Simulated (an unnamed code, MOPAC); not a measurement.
cubic cage (HSiO1.5)7(methylSiO1.5), neutral singlet in the gas phase. 

Cartesian coordinates (Å):
```xyz
31

Si     1.8679    -0.0001     1.3208
Si    -0.3898     2.2658     1.2850
Si    -2.6628     0.0292     1.3058
Si    -0.4191    -2.2365     1.3265
Si     1.8467    -0.0294    -1.8779
Si    -0.3934     2.2402    -1.9034
Si    -2.6639     0.0001    -1.8835
Si    -0.4225    -2.2693    -1.8622
O      0.9618     1.3667     1.6170
O      0.9411    -1.3461     1.6468
O      2.3079    -0.0211    -0.2864
O     -1.7571     1.3841     1.6219
O     -0.3942     2.7183    -0.3136
O     -1.7779    -1.3344     1.6429
O     -3.1267     0.0204    -0.2890
O     -0.4234    -2.7177    -0.2637
O      0.9604     1.3334    -2.2211
O      0.9403    -1.3838    -2.2010
O     -1.7575     1.3488    -2.2249
O     -1.7776    -1.3688    -2.1960
H     -0.3843     3.4830     2.1279
H     -3.8715     0.0450     2.1599
H     -0.4292    -3.4383     2.1912
H      3.0540    -0.0446    -2.7347
H     -0.3860     3.4404    -2.7696
H     -3.8722    -0.0001    -2.7382
H     -0.4312    -3.4855    -2.7058
C      3.3781     0.0000     2.3886
H      3.9800    -0.9120     2.2078
H      3.0951     0.0272     3.4592
H      4.0072     0.8850     2.1693
```
Charge 0, multiplicity 1.

All levels are single points at this geometry (PBE-D3(BJ)/def2-SVP); Pople sets use spherical d functions. Orbital energies aren't observables, and empty levels follow the basis.

| level | HOMO (eV) | LUMO (eV) | gap (eV) | dipole (D) | vertical IE, Delta-SCF (eV) |
|---|---|---|---|---|---|
| PBE-D3(BJ)/def2-SVP in the unnamed code | -7.09 | -0.26 | 6.83 | 1.25 | – |
| PBE0-D3(BJ)/def2-SVP in the unnamed code | -8.84 | 0.56 | 9.39 | 1.20 | – |
| AM1 in MOPAC | -10.94 | 0.93 | 11.87 | 0.74 | – |
| PM3 in MOPAC | -7.64 | 2.25 | 9.90 | 0.43 | – |
| PM6 in MOPAC | -10.96 | 0.02 | 10.98 | 1.32 | – |
| PM7 in MOPAC | -10.83 | 0.14 | 10.97 | 1.30 | – |

The unnamed code is an electronic-structure program.
